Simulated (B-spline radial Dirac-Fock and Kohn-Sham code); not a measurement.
These are calculated numbers from a B-spline atomic structure program; the model is Dirac-Fock ΔSCF + Breit + QED. Free neutral atoms.

Q: Order these X-ray lines by photon energy, lowest first.
A. Mo Lβ3
B. Ba Lγ2
C. Pr Lβ2
D. Np Mζ1
E. Sb Lβ7
F. Sb Lγ1

A: A (2476.2 eV), D (2575.1 eV), E (4125.7 eV), F (4349.8 eV), B (5790.3 eV), C (5849.0 eV).
